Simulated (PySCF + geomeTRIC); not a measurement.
Calculation: TPSS-D3(BJ)/def2-SVP run with PySCF + geomeTRIC. fastk is a local helper that only speeds up exchange builds. No frequencies were computed at this level.

```python
import json, numpy as np
from pyscf import gto, dft
from fastk import lowrank_exchange
atoms = """
Y      1.010638     0.201512     0.094626
O      0.005816     0.022022    -1.514424
C      0.196898    -0.907847    -2.541327
H      0.439526    -1.906274    -2.138881
H      0.996615    -0.589981    -3.228063
H     -0.736830    -0.986354    -3.113631
O      1.179843    -1.578319     0.730678
C      0.013267    -2.238683     1.127367
H     -0.263345    -1.967209     2.160431
H      0.200709    -3.319878     1.094623
H     -0.839539    -2.014901     0.451129
Br    -0.728780     1.133300     1.631657
"""
def scf(charge, spin, dm0=None):
    mol = gto.M(atom=atoms, basis='def2-svp', ecp={'Y': 'def2-svp'}, charge=charge, spin=spin, verbose=3, max_memory=10080)
    mf = dft.KS(mol, xc='tpss').density_fit(auxbasis="def2-universal-jkfit")
    mf.disp = 'd3bj'
    mf.grids.level = 3
    mf.conv_tol = 1e-8
    mf.max_cycle = 120
    mf.level_shift = 0.25
    mf.kernel(dm0)
    if not mf.converged:
        mf = mf.newton().run(mf.mo_coeff, mf.mo_occ).undo_soscf()
    return mf
mf = scf(0, 0)
from pyscf.geomopt.geometric_solver import kernel as optimize
path = []
done, mol = optimize(mf, maxsteps=120, assert_convergence=False, callback=lambda env: path.append((env["energy"], bool(env["g_scanner"].converged))))
res = dict(converged=bool(done and path[-1][1]), energy=path[-1][0], path=[e for e, c in path], xyz=mol.atom_coords(unit="Angstrom").tolist(), nao=mol.nao)
json.dump(res, open("result.json", "w"))
```

Output:

```
[...]
Geometry optimization cycle 1
converged SCF energy = -2842.370271379
cycle 1: E = -2842.37027138  dE = -2842.37  norm(grad) = 0.125293
Geometry optimization cycle 2
converged SCF energy = -2842.39377585199
cycle 2: E = -2842.39377585  dE = -0.0235045  norm(grad) = 0.025468
Geometry optimization cycle 3
converged SCF energy = -2842.39701130001
cycle 3: E = -2842.3970113  dE = -0.00323545  norm(grad) = 0.0187811
Geometry optimization cycle 4
converged SCF energy = -2842.40159940673
cycle 4: E = -2842.40159941  dE = -0.00458811  norm(grad) = 0.0213897
Geometry optimization cycle 5
converged SCF energy = -2842.40588219216
cycle 5: E = -2842.40588219  dE = -0.00428279  norm(grad) = 0.0268292
Geometry optimization cycle 6
converged SCF energy = -2842.4113721224
cycle 6: E = -2842.41137212  dE = -0.00548993  norm(grad) = 0.0330502
Geometry optimization cycle 7
converged SCF energy = -2842.41578350651
cycle 7: E = -2842.41578351  dE = -0.00441138  norm(grad) = 0.030572
Geometry optimization cycle 8
converged SCF energy = -2842.41911008435
cycle 8: E = -2842.41911008  dE = -0.00332658  norm(grad) = 0.0163614
Geometry optimization cycle 9
converged SCF energy = -2842.42005498783
cycle 9: E = -2842.42005499  dE = -0.000944903  norm(grad) = 0.0092883
Geometry optimization cycle 10
converged SCF energy = -2842.42041511745
cycle 10: E = -2842.42041512  dE = -0.00036013  norm(grad) = 0.00714646
Geometry optimization cycle 11
converged SCF energy = -2842.42060714153
cycle 11: E = -2842.42060714  dE = -0.000192024  norm(grad) = 0.0072578
Geometry optimization cycle 12
converged SCF energy = -2842.42088336273
cycle 12: E = -2842.42088336  dE = -0.000276221  norm(grad) = 0.00598515
Geometry optimization cycle 13
converged SCF energy = -2842.42098908935
cycle 13: E = -2842.42098909  dE = -0.000105727  norm(grad) = 0.00407929
Geometry optimization cycle 14
converged SCF energy = -2842.42107110603
cycle 14: E = -2842.42107111  dE = -8.20167e-05  norm(grad) = 0.00230276
Geometry optimization cycle 15
converged SCF energy = -2842.42110792294
cycle 15: E = -2842.42110792  dE = -3.68169e-05  norm(grad) = 0.00292202
Geometry optimization cycle 16
converged SCF energy = -2842.42113699503
cycle 16: E = -2842.421137  dE = -2.90721e-05  norm(grad) = 0.00300564
Geometry optimization cycle 17
converged SCF energy = -2842.42115509175
cycle 17: E = -2842.42115509  dE = -1.80967e-05  norm(grad) = 0.00251956
Geometry optimization cycle 18
converged SCF energy = -2842.42116902646
cycle 18: E = -2842.42116903  dE = -1.39347e-05  norm(grad) = 0.00231931
Geometry optimization cycle 19
converged SCF energy = -2842.42118653122
cycle 19: E = -2842.42118653  dE = -1.75048e-05  norm(grad) = 0.00308876
Geometry optimization cycle 20
converged SCF energy = -2842.4212128692
cycle 20: E = -2842.42121287  dE = -2.6338e-05  norm(grad) = 0.00362712
Geometry optimization cycle 21
converged SCF energy = -2842.42123641549
cycle 21: E = -2842.42123642  dE = -2.35463e-05  norm(grad) = 0.00256171
Geometry optimization cycle 22
converged SCF energy = -2842.42124951483
cycle 22: E = -2842.42124951  dE = -1.30993e-05  norm(grad) = 0.00112099
Geometry optimization cycle 23
converged SCF energy = -2842.42125538257
cycle 23: E = -2842.42125538  dE = -5.86774e-06  norm(grad) = 0.00112804
Geometry optimization cycle 24
converged SCF energy = -2842.421261884
cycle 24: E = -2842.42126188  dE = -6.50143e-06  norm(grad) = 0.00185356
Geometry optimization cycle 25
converged SCF energy = -2842.42127099424
cycle 25: E = -2842.42127099  dE = -9.11024e-06  norm(grad) = 0.00229458
Geometry optimization cycle 26
converged SCF energy = -2842.4212805782
cycle 26: E = -2842.42128058  dE = -9.58396e-06  norm(grad) = 0.00172183
Geometry optimization cycle 27
converged SCF energy = -2842.42128682926
cycle 27: E = -2842.42128683  dE = -6.25106e-06  norm(grad) = 0.000814401
Geometry optimization cycle 28
converged SCF energy = -2842.42128841461
cycle 28: E = -2842.42128841  dE = -1.58535e-06  norm(grad) = 0.000861065
Geometry optimization cycle 29
converged SCF energy = -2842.42128894632
cycle 29: E = -2842.42128895  dE = -5.31716e-07  norm(grad) = 0.00171064
Geometry optimization cycle 30
converged SCF energy = -2842.42129167132
cycle 30: E = -2842.42129167  dE = -2.72499e-06  norm(grad) = 0.00142653
Geometry optimization cycle 31
converged SCF energy = -2842.42129508326
cycle 31: E = -2842.42129508  dE = -3.41195e-06  norm(grad) = 0.000719221
Geometry optimization cycle 32
converged SCF energy = -2842.42129654584
cycle 32: E = -2842.42129655  dE = -1.46258e-06  norm(grad) = 0.000625231
Geometry optimization cycle 33
converged SCF energy = -2842.42129798594
cycle 33: E = -2842.42129799  dE = -1.44009e-06  norm(grad) = 0.000615782
Geometry optimization cycle 34
converged SCF energy = -2842.42129945709
cycle 34: E = -2842.42129946  dE = -1.47116e-06  norm(grad) = 0.000642128
Geometry optimization cycle 35
converged SCF energy = -2842.421300741
cycle 35: E = -2842.42130074  dE = -1.28391e-06  norm(grad) = 0.000716563
Geometry optimization cycle 36
converged SCF energy = -2842.42129913308
cycle 36: E = -2842.42129913  dE = 1.60793e-06  norm(grad) = 0.000841623
Geometry optimization cycle 37
converged SCF energy = -2842.42129692884
cycle 37: E = -2842.42129693  dE = 2.20424e-06  norm(grad) = 0.000851021
Geometry optimization cycle 38
converged SCF energy = -2842.42129817376
cycle 38: E = -2842.42129817  dE = -1.24492e-06  norm(grad) = 0.000603454
Geometry optimization cycle 39
converged SCF energy = -2842.42129878338
cycle 39: E = -2842.42129878  dE = -6.09622e-07  norm(grad) = 0.000574674
Geometry optimization cycle 40
converged SCF energy = -2842.42129880157
cycle 40: E = -2842.4212988  dE = -1.81944e-08  norm(grad) = 0.000606125
Geometry optimization cycle 41
converged SCF energy = -2842.42129869828
cycle 41: E = -2842.4212987  dE = 1.03289e-07  norm(grad) = 0.000615309
Geometry optimization cycle 42
converged SCF energy = -2842.42129862122
cycle 42: E = -2842.42129862  dE = 7.70674e-08  norm(grad) = 0.000618495
<class 'geometric.internal.Distance'> : 13
<class 'geometric.internal.Angle'> : 30
<class 'geometric.internal.OutOfPlane'> : 2
<class 'geometric.internal.Dihedral'> : 42
<class 'geometric.internal.TranslationX'> : 1
<class 'geometric.internal.TranslationY'> : 1
<class 'geometric.internal.TranslationZ'> : 1
<class 'geometric.internal.RotationA'> : 1
<class 'geometric.internal.RotationB'> : 1
<class 'geometric.internal.RotationC'> : 1
Step    0 : Gradient = 3.617e-02/8.850e-02 (rms/max) Energy = -2842.3702713790
Step    1 : Displace = 9.757e-02/1.906e-01 (rms/max) Trust = 1.000e-01 (=) Grad = 7.352e-03/1.440e-02 (rms/max) E (change) = -2842.3937758520 (-2.350e-02) Quality = 0.782
Step    2 : Displace = 5.101e-02/9.940e-02 (rms/max) Trust = 1.414e-01 (+) Grad = 5.422e-03/1.164e-02 (rms/max) E (change) = -2842.3970113000 (-3.235e-03) Quality = 1.555
Step    3 : Displace = 1.164e-01/2.229e-01 (rms/max) Trust = 2.000e-01 (+) Grad = 6.175e-03/1.267e-02 (rms/max) E (change) = -2842.4015994067 (-4.588e-03) Quality = 1.450
Step    4 : Displace = 1.515e-01/2.597e-01 (rms/max) Trust = 2.828e-01 (+) Grad = 7.745e-03/1.622e-02 (rms/max) E (change) = -2842.4058821922 (-4.283e-03) Quality = 1.544
Step    5 : Displace = 2.602e-01/3.790e-01 (rms/max) Trust = 3.000e-01 (+) Grad = 9.541e-03/2.061e-02 (rms/max) E (change) = -2842.4113721224 (-5.490e-03) Quality = 1.395
Step    6 : Displace = 2.331e-01/3.569e-01 (rms/max) Trust = 3.000e-01 (=) Grad = 8.825e-03/1.869e-02 (rms/max) E (change) = -2842.4157835065 (-4.411e-03) Quality = 1.438
Step    7 : Displace = 1.997e-01/3.028e-01 (rms/max) Trust = 3.000e-01 (=) Grad = 4.723e-03/1.073e-02 (rms/max) E (change) = -2842.4191100844 (-3.327e-03) Quality = 1.248
Step    8 : Displace = 1.097e-01/1.618e-01 (rms/max) Trust = 3.000e-01 (=) Grad = 2.681e-03/4.997e-03 (rms/max) E (change) = -2842.4200549878 (-9.449e-04) Quality = 1.416
Step    9 : Displace = 7.922e-02/1.165e-01 (rms/max) Trust = 3.000e-01 (=) Grad = 2.063e-03/3.685e-03 (rms/max) E (change) = -2842.4204151174 (-3.601e-04) Quality = 1.025
Step   10 : Displace = 2.062e-02/2.732e-02 (rms/max) Trust = 3.000e-01 (=) Grad = 2.095e-03/4.443e-03 (rms/max) E (change) = -2842.4206071415 (-1.920e-04) Quality = 1.475
Step   11 : Displace = 3.765e-02/6.151e-02 (rms/max) Trust = 3.000e-01 (=) Grad = 1.728e-03/3.778e-03 (rms/max) E (change) = -2842.4208833627 (-2.762e-04) Quality = 1.299
Step   12 : Displace = 5.073e-02/7.584e-02 (rms/max) Trust = 3.000e-01 (=) Grad = 1.178e-03/2.392e-03 (rms/max) E (change) = -2842.4209890893 (-1.057e-04) Quality = 0.931
Step   13 : Displace = 1.928e-02/4.390e-02 (rms/max) Trust = 3.000e-01 (=) Grad = 6.648e-04/1.279e-03 (rms/max) E (change) = -2842.4210711060 (-8.202e-05) Quality = 1.189
Step   14 : Displace = 2.647e-02/4.411e-02 (rms/max) Trust = 3.000e-01 (=) Grad = 8.435e-04/1.592e-03 (rms/max) E (change) = -2842.4211079229 (-3.682e-05) Quality = 0.954
Step   15 : Displace = 1.925e-02/3.360e-02 (rms/max) Trust = 3.000e-01 (=) Grad = 8.677e-04/1.636e-03 (rms/max) E (change) = -2842.4211369950 (-2.907e-05) Quality = 0.917
Step   16 : Displace = 1.878e-02/3.337e-02 (rms/max) Trust = 3.000e-01 (=) Grad = 7.273e-04/1.486e-03 (rms/max) E (change) = -2842.4211550917 (-1.810e-05) Quality = 0.720
Step   17 : Displace = 1.731e-02/2.990e-02 (rms/max) Trust = 3.000e-01 (=) Grad = 6.695e-04/1.456e-03 (rms/max) E (change) = -2842.4211690265 (-1.393e-05) Quality = 0.521
Step   18 : Displace = 1.377e-02/2.425e-02 (rms/max) Trust = 3.000e-01 (=) Grad = 8.916e-04/2.242e-03 (rms/max) E (change) = -2842.4211865312 (-1.750e-05) Quality = 0.647
Step   19 : Displace = 1.287e-02/2.730e-02 (rms/max) Trust = 3.000e-01 (=) Grad = 1.047e-03/2.301e-03 (rms/max) E (change) = -2842.4212128692 (-2.634e-05) Quality = 0.717
Step   20 : Displace = 1.114e-02/1.747e-02 (rms/max) Trust = 3.000e-01 (=) Grad = 7.395e-04/1.987e-03 (rms/max) E (change) = -2842.4212364155 (-2.355e-05) Quality = 0.910
Step   21 : Displace = 9.135e-03/1.704e-02 (rms/max) Trust = 3.000e-01 (=) Grad = 3.236e-04/7.536e-04 (rms/max) E (change) = -2842.4212495148 (-1.310e-05) Quality = 0.962
Step   22 : Displace = 3.808e-03/7.488e-03 (rms/max) Trust = 3.000e-01 (=) Grad = 3.256e-04/8.032e-04 (rms/max) E (change) = -2842.4212553826 (-5.868e-06) Quality = 0.963
Step   23 : Displace = 4.776e-03/7.926e-03 (rms/max) Trust = 3.000e-01 (=) Grad = 5.351e-04/1.140e-03 (rms/max) E (change) = -2842.4212618840 (-6.501e-06) Quality = 0.886
Step   24 : Displace = 7.347e-03/1.071e-02 (rms/max) Trust = 3.000e-01 (=) Grad = 6.624e-04/1.693e-03 (rms/max) E (change) = -2842.4212709942 (-9.110e-06) Quality = 0.918
Step   25 : Displace = 6.754e-03/1.091e-02 (rms/max) Trust = 3.000e-01 (=) Grad = 4.971e-04/1.297e-03 (rms/max) E (change) = -2842.4212805782 (-9.584e-06) Quality = 1.127
Step   26 : Displace = 3.843e-03/6.571e-03 (rms/max) Trust = 3.000e-01 (=) Grad = 2.351e-04/4.326e-04 (rms/max) E (change) = -2842.4212868293 (-6.251e-06) Quality = 1.229
Step   27 : Displace = 7.326e-04/1.208e-03 (rms/max) Trust = 3.000e-01 (=) Grad = 2.486e-04/4.938e-04 (rms/max) E (change) = -2842.4212884146 (-1.585e-06) Quality = 0.597
Step   28 : Displace = 2.414e-03/4.167e-03 (rms/max) Trust = 3.000e-01 (=) Grad = 4.938e-04/1.336e-03 (rms/max) E (change) = -2842.4212889463 (-5.317e-07) Quality = 0.114
Step   29 : Displace = 1.229e-03/2.058e-03 (rms/max) Trust = 1.207e-03 (-) Grad = 4.119e-04/1.124e-03 (rms/max) E (change) = -2842.4212916713 (-2.725e-06) Quality = 0.981
Step   30 : Displace = 1.820e-03/3.031e-03 (rms/max) Trust = 1.707e-03 (+) Grad = 2.046e-04/4.343e-04 (rms/max) E (change) = -2842.4212950833 (-3.412e-06) Quality = 0.618
Step   31 : Displace = 1.728e-03/3.127e-03 (rms/max) Trust = 1.707e-03 (=) Grad = 1.775e-04/4.425e-04 (rms/max) E (change) = -2842.4212965458 (-1.463e-06) Quality = 1.694
Step   32 : Displace = 2.176e-03/4.197e-03 (rms/max) Trust = 2.414e-03 (+) Grad = 1.747e-04/4.424e-04 (rms/max) E (change) = -2842.4212979859 (-1.440e-06) Quality = 1.673
Step   33 : Displace = 3.163e-03/5.446e-03 (rms/max) Trust = 3.414e-03 (+) Grad = 1.832e-04/4.352e-04 (rms/max) E (change) = -2842.4212994571 (-1.471e-06) Quality = 1.697
Step   34 : Displace = 4.653e-03/8.017e-03 (rms/max) Trust = 4.828e-03 (+) Grad = 2.047e-04/4.209e-04 (rms/max) E (change) = -2842.4213007410 (-1.284e-06) Quality = 1.037
Step   35 : Displace = 6.637e-03/1.027e-02 (rms/max) Trust = 6.828e-03 (+) Grad = 2.409e-04/5.164e-04 (rms/max) E (change) = -2842.4212991331 (+1.608e-06) Quality = -0.955
Step   36 : Displace = 3.340e-03/6.392e-03 (rms/max) Trust = 3.318e-03 (-) Grad = 2.432e-04/5.221e-04 (rms/max) E (change) = -2842.4212969288 (+2.204e-06) Quality = -0.922
Step   37 : Displace = 1.581e-03/3.036e-03 (rms/max) Trust = 1.659e-03 (-) Grad = 1.707e-04/3.854e-04 (rms/max) E (change) = -2842.4212981738 (-1.245e-06) Quality = 0.760
Step   38 : Displace = 2.237e-03/4.258e-03 (rms/max) Trust = 2.346e-03 (+) Grad = 1.616e-04/4.004e-04 (rms/max) E (change) = -2842.4212987834 (-6.096e-07) Quality = 0.389
Step   39 : Displace = 2.270e-03/4.275e-03 (rms/max) Trust = 2.346e-03 (=) Grad = 1.700e-04/4.102e-04 (rms/max) E (change) = -2842.4212988016 (-1.819e-08) Quality = 0.013
Step   40 : Displace = 1.127e-03/2.093e-03 (rms/max) Trust = 1.135e-03 (-) Grad = 1.722e-04/4.112e-04 (rms/max) E (change) = -2842.4212986983 (+1.033e-07) Quality = -0.168
Step   41 : Displace = 6.327e-04/1.139e-03 (rms/max) Trust = 5.634e-04 (-) Grad = 1.728e-04/4.108e-04 (rms/max) E (change) = -2842.4212986212 (+7.707e-08) Quality = -0.239
Converged! =D
```

Cost: about 30 core-minutes (a rough figure).
